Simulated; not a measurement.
Reactions of ClFH₃NOSi (`N[Si](O)(F)Cl`).

Isolated molecules relaxed with PBE0-D4/def2-TZVP; ΔE leaves out vibrations. CCSD(T)/CBS adds triple-zeta CCSD(T) − MP2 to the extrapolated MP2 energy (def2 sets, frozen cores). This one scheme is used for every species, atoms too. No spin–orbit coupling; open shells (•) take unrestricted orbitals. Spin–orbit coupling would lower the free atoms: a little for Cl, F. def2 core potentials past Kr. For Br, Sb, Sn outer-core shells are correlated without core-valence functions, so the limit isn't a true one: a few kJ/mol of doubt a bond, and 10 to 20 or more in all where bonds break to atoms. Scalar relativity is left out up to krypton. One conformer a species, not always the lowest.

Task: Order these by ΔE at CCSD(T)/CBS, lowest first. (Estimate.)
A. `N[Si](O)(F)Cl` + `ClC[SiH2]Br` → `N[Si](O)(Cl)Cl` + `FC[SiH2]Br`
B. `N[Si](O)(F)Cl` + H₂ → `N[SiH](O)Cl` + H–F
C. `N[Si](O)(F)Cl` + `C=N` → `C=N[Si](O)(F)Cl` + NH₃
D. `N[Si](O)(F)Cl` + `[SiH3][SbH2]` → `N[SiH](O)F` + `[SiH3][SbH][Cl]`
E. `N[Si](O)(F)Cl` + `N[SiH2]S[SiH2]F` → `N[Si](N)(F)Cl` + `O[SiH2]S[SiH2]F`
F. `N[Si](O)(F)Cl` → Cl• + `N[Si](O)F`•
G. `N[Si](O)(F)Cl` → F• + `N[Si](O)Cl`•
H. `N[Si](O)(F)Cl` + `[Cl][Sn][Br]` → `N[Si](F)(Cl)Cl` + `[OH][Sn][Br]`

Result: E (-2.9 kJ/mol), C (+20.7 kJ/mol), D (+44.7 kJ/mol), H (+84.0 kJ/mol), A (+93.8 kJ/mol), B (+133.0 kJ/mol), F (+505.7 kJ/mol), G (+687.7 kJ/mol).

Largest T1 diagnostic: 0.015, for `[OH][Sn][Br]`.

Wall times of runs on species here (2 to 11 atoms): PBE0-D4/def2-TZVP relaxation (21 runs), 0.15 to 63 s each on 2 to 4 threads, plus one NVIDIA H100 GPU for one of the runs; PBE0-D4/def2-TZVP vibrational analysis (18 runs), 0.15 s to 2.4 min each on 2 to 4 threads. They ran on various AMD EPYC, Arm Neoverse and Intel Xeon processors (where recorded). Some hosts and some GPUs were shared with other jobs. The program was a development build.
